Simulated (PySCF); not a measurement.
C3H9Al, SMILES C[CH2][AlH][CH3].

Coordinates come from a r2SCAN-D4/def2-SVP optimisation. The structure was generated by enumeration; whether it is a known compound was not checked. The values are those of a single conformer.

Two levels are set side by side: TDDFT-PBE/def2-SVPD (PySCF) and TDDFT-CAM-B3LYP/def2-SVPD (PySCF). Vertical, same geometry. The lowest singlet is HOMO→LUMO 100 % with PBE and HOMO→LUMO 98 % with the other functional; states are paired by order. Differences are taken from unrounded values.

```tsv
quantity	TDDFT-PBE
lowest singlet excitation (eV)	4.52
lowest triplet excitation (TDA) (eV)	4.24
first bright state (f over 0.05) (eV)	6.90
its oscillator strength	0.09
```

### Question
These are the TDDFT-PBE values. What does TDDFT-CAM-B3LYP give? (An estimate is asked for; the answer gives what the named calculation found.)

### Answer

| quantity | TDDFT-CAM-B3LYP | TDDFT-PBE minus TDDFT-CAM-B3LYP |
|---|---|---|
| lowest singlet excitation (eV) | 5.19 | -0.67 |
| lowest triplet excitation (TDA) (eV) | 4.87 | -0.63 |
| first bright state (f over 0.05) (eV) | 6.57 | 0.33 |
| its oscillator strength | 0.06 | 0.03 |

A lower first singlet is the usual sign of a functional without exact exchange. Differences between two approximate levels are no errors against the true value.

Rough cost on one machine, each run with all the roots and properties that it gave: TDDFT-CAM-B3LYP against TDDFT-PBE about 6 times.
